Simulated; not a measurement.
Neutral tellurium, 52 electrons, occupied as [Kr] 4d10 5s2 5p4.

All-electron calculation, scalar-relativistic Kohn-Sham, PBEsol, spin-polarised, spherical densities, point nucleus; open shells are filled with parallel spins first (spin-orbit coupling, left out, can overturn this in heavy ions). Program: a radial shooting solver on a logarithmic mesh with Libxc functionals.

Energy parts (hartree):
part                        energy
total                  -6791.60814
kinetic                 7115.52798
electron-nucleus      -16432.60815
Hartree                 2698.09489
exchange-correlation    -172.62286

Orbitals (lengths in bohr, moments of r in powers of bohr; <r^-3> diverges for s and p1/2; r(max) is where P^2 peaks):
orbital  occ.  eigenvalue (hartree)   r(max)      <r^4>  <r^-3>
1s up       1             -1161.763  0.01794  2.875e-06       -
1s down     1             -1161.761  0.01794  2.875e-06       -
2s up       1             -178.1627   0.1014  0.0004932       -
2s down     1             -178.1618   0.1014  0.0004932       -
2p up       3             -159.9599  0.08124  0.0003558    5392
2p down     3             -159.9583  0.08124  0.0003558    5392
3s up       1             -35.44340   0.2928    0.02146       -
3s down     1             -35.44173   0.2928    0.02146       -
3p up       3             -29.52738   0.2864    0.02259    1020
3p down     3             -29.52550   0.2864    0.02259    1020
3d up       5             -20.57646   0.2378    0.01997   140.5
3d down     5             -20.57470   0.2378    0.01997   140.5
4s up       1              -6.03043   0.7008     0.6468       -
4s down     1              -6.02669   0.7009     0.6458       -
4p up       3              -4.19629   0.7379     0.9104   194.6
4p down     3              -4.19231   0.7380     0.9064   194.7
4d up       5              -1.52826   0.8112      2.209   19.53
4d down     5              -1.52107   0.8110      2.152   19.62
5s up       1              -0.57467    1.798      38.10       -
5s down     1              -0.53018    1.783      38.23       -
5p up       3              -0.23775    2.170      110.6   16.05
5p down     1              -0.19184    2.163      127.4   15.84

The highest occupied level is 5p down at -5.220 eV. Spin moment in Bohr magnetons: 2. Summed over all electrons, <r^2> = 61.70 bohr^2, which gives a Langevin (diamagnetic) susceptibility term of -48.9 x 10^-6 cm^3/mol. For comparison, the ionisation energy in NIST's Atomic Spectra Database is 9.010 eV (measured). In exact Kohn-Sham theory the highest level is minus the ionisation energy, but local and semilocal functionals leave it too shallow, through self-interaction and a potential that decays too fast; potentials with the right tail come closer.

The calculation behind this took 0.19 s of wall time on one thread (processor not recorded).
